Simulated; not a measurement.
Question: Species: Es II. Configuration: [Rn] 5f11 7s1 (the NIST ground configuration). Method: scalar-relativistic Kohn-Sham, Slater X-alpha with alpha = 0.816, spin-polarised, spherical densities, finite nucleus; open shells are filled with parallel spins first (spin-orbit coupling, left out, can overturn this in heavy ions); Fermi nuclear charge, rms radius 5.85 fm (estimated from 0.836 A^(1/3) + 0.57 fm); computed with a radial shooting solver on a logarithmic mesh with Libxc functionals. Some entries of the table are withheld. Estimate them.

| orbital | occ. | eigenvalue (hartree) | r(max) (bohr) |
|---|---|---|---|
| 1s up | 1 | -5114.011 | 0.007065 |
| 1s down | 1 | -5114.011 | 0.007065 |
| 2s up | 1 | -985.9082 | 0.04295 |
| 2s down | 1 | -985.9069 | 0.04295 |
| 2p up | 3 | -796.9996 | 0.03752 |
| 2p down | 3 | -796.9984 | 0.03752 |
| 3s up | 1 | -255.2620 | 0.1222 |
| 3s down | 1 | -255.2432 | 0.1221 |
| 3p up | 3 | -203.6547 | 0.1268 |
| 3p down | 3 | -203.6350 | 0.1267 |
| 3d up | 5 | -163.7684 | 0.1039 |
| 3d down | 5 | -163.7523 | 0.1039 |
| 4s up | 1 | -68.05216 | 0.2708 |
| 4s down | 1 | -68.03819 | 0.2708 |
| 4p up | 3 | -51.21287 | 0.2929 |
| 4p down | 3 | -51.19970 | 0.2930 |
| 4d up | 5 | -36.00277 | 0.2952 |
| 4d down | 5 | -35.98817 | 0.2952 |
| 4f up | 7 | -20.51544 | 0.2524 |
| 4f down | 7 | -20.49536 | 0.2524 |
| 5s up | 1 | -15.82701 | 0.5513 |
| 5s down | 1 | -15.76498 | 0.5509 |
| 5p up | 3 | -10.42482 | 0.6166 |
| 5p down | 3 | -10.34829 | 0.6159 |
| 5d up | 5 | -5.23156 | 0.6878 |
| 5d down | 5 | -5.14415 | 0.6867 |
| 6s up | 1 | (1) | (2) |
| 6s down | 1 | (3) | (4) |
| 6p up | 3 | -1.21985 | 1.406 |
| 6p down | 3 | -1.15559 | 1.413 |
| 5f up | 7 | -0.51865 | 0.8391 |
| 5f down | 4 | -0.43210 | 0.8383 |
| 7s up | 1 | (5) | 3.007 |
| 7s down | 0 | (6) | 2.954 |

Answer: 
(1) 6s up eigenvalue (hartree): -2.47307
(2) 6s up r(max) (bohr): 1.156
(3) 6s down eigenvalue (hartree): -2.39348
(4) 6s down r(max) (bohr): 1.158
(5) 7s up eigenvalue (hartree): -0.38302
(6) 7s down eigenvalue (hartree): -0.30399

The calculation behind this needed 0.27 s of wall time on one thread (processor not recorded).
